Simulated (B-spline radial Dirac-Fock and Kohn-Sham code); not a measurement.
**Form factor and incoherent scattering function of Pa³⁰⁺**

System: protactinium as Pa³⁰⁺ in the configuration [Kr] 4d10 4f14 5s1.

Calculated with a radial B-spline solver, using Dirac-Fock orbitals of the configuration average with a finite nucleus. f₀ is the Fourier transform of the spherical electron density, S the Waller-Hartree incoherent function, and s = sin θ/λ.

```
s (Å⁻¹)      f₀       S
      0  61.000   0.000
   0.05  60.902   0.078
    0.1  60.608   0.311
   0.15  60.123   0.691
    0.2  59.455   1.205
   0.25  58.613   1.840
    0.3  57.610   2.578
   0.35  56.460   3.400
    0.4  55.179   4.290
   0.45  53.784   5.231
    0.5  52.292   6.209
    0.6  49.089   8.229
    0.7  45.713  10.279
    0.8  42.291  12.313
    0.9  38.934  14.304
      1  35.728  16.233
    1.1  32.737  18.084
    1.2  30.001  19.851
    1.4  25.362  23.125
    1.6  21.805  26.090
    1.8  19.172  28.816
      2  17.247  31.349
    2.5  14.206  36.891
      3  12.094  41.205
    3.5  10.187  44.414
      4   8.505  46.849
      5   6.201  50.371
      6   5.059  52.819
```

f₀ starts at the number of electrons, 61, and has fallen to half at s ≈ 1.18 Å⁻¹. The sum of ⟨r²⟩ over the electrons is 5.349 bohr².
